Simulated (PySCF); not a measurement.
## Substituent effects on chemical shifts

Parent skeleton `[CH2:1]1[CH2:2][SiH2:3][CH2:4]1`; one hydrogen on atom 2 is replaced by X. Hydrogens on one atom are averaged.

Non-relativistic Hamiltonian, averaged over atoms made equivalent by symmetry, fast rotation or ring inversion, isolated molecule, a single conformation. GFN2-xTB geometry; σ from GIAO-PBE0/pcSseg-1; PySCF.

Referencing at the same level of theory: TMS for 13C (186.93 ppm) and 29Si (349.16 ppm) and 1H (31.72 ppm).

Parent (X = H): C1 22.6, C2 10.0, Si3 -30.8, C4 10.0, H(C1) 2.39, H(C2) 1.55, H(Si3) 4.88, H(C4) 1.55 ppm. Effects are Δδ = δ(X) − δ(H), positive for deshielding.

**Question.** Order these by the shift of C4, most shielded first.
A. X = CH=NMe
B. X = tBu
C. X = CH2SiH3

**Answer.** B (-6.4 ppm), C (-4.7 ppm), A (-2.1 ppm).

**Question.** Order these by the shift of H(Si3), most shielded first.
A. X = SCF3
B. X = C2H5
C. X = CH=NMe

**Answer.** B (-0.20 ppm), C (+0.01 ppm), A (+0.18 ppm).

**Question.** Order these by the shift of C1, most shielded first.
A. X = SCF3
B. X = 2-pyridyl
C. X = tBu
D. X = CH2CN
E. X = CH=NMe

**Answer.** C (+2.5 ppm), E (+5.5 ppm), D (+7.1 ppm), B (+8.9 ppm), A (+13.3 ppm).

Timing: 8 timed runs behind this (PBE0/pcSseg-1 NMR shielding; inputs of 12 to 24 atoms) took 8.5 s to 1.9 min of wall time each (median 49 s), on one thread of Arm Neoverse N1 or Arm Neoverse V1 (where recorded). Some hosts were shared, so the times are rough.
